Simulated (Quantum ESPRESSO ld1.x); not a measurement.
Cf III, 96 electrons, occupied as [Rn] 5f(up 5.5, down 4.5) (fractional occupations, a model configuration). Method: non-relativistic Kohn-Sham, LDA (Slater exchange, Perdew-Zunger correlation), spin-polarised, spherical densities, point nucleus; relativity is left out, which matters for an element this heavy; computed with ld1.x of Quantum ESPRESSO 7.5. Some entries of the table are withheld. Estimate them.

orbital  occ.  eigenvalue (eV)  <r> (bohr)
1s down     1          -114494     0.01543
1s up       1          -114494     0.01543
2s up       1         -20124.2     0.06442
2s down     1         -20124.2     0.06442
2p up       3         -19517.7     0.05427
2p down     3         -19517.7     0.05427
3s up       1         -5182.71      0.1596
3s down     1         -5182.54      0.1596
3p up       3         -4880.76      0.1511
3p down     3         -4880.60      0.1511
3d up       5         -4314.73      0.1305
3d down     5         -4314.60      0.1305
4s up       1         -1355.09      0.3369
4s down     1         -1354.99      0.3369
4p up       3         -1212.45      0.3352
4p down     3         -1212.35      0.3351
4d up       5         -945.085      0.3289
4d down     5         -944.976      0.3289
4f up       7         -571.711      0.3111
4f down     7         -571.563      0.3111
5s up       1         -303.393      0.6830
5s down     1         -302.846      0.6829
5p up       3         -245.842      0.7082
5p down     3         -245.280      0.7080
5d up       5         -143.906      0.7760
5d down     5         -143.319      0.7759
6s up       1         -51.0075       1.556
6s down     1         -50.6627       1.559
6p up       3              (1)       1.755
6p down     3              (2)       1.760
5f up     5.5         -25.3320       1.081
5f down   4.5         -24.7865       1.084

Answer. 
(1) 6p up eigenvalue (eV): -35.3749
(2) 6p down eigenvalue (eV): -35.1037

The calculation behind this took 1.5 s of wall time on one thread (processor not recorded).
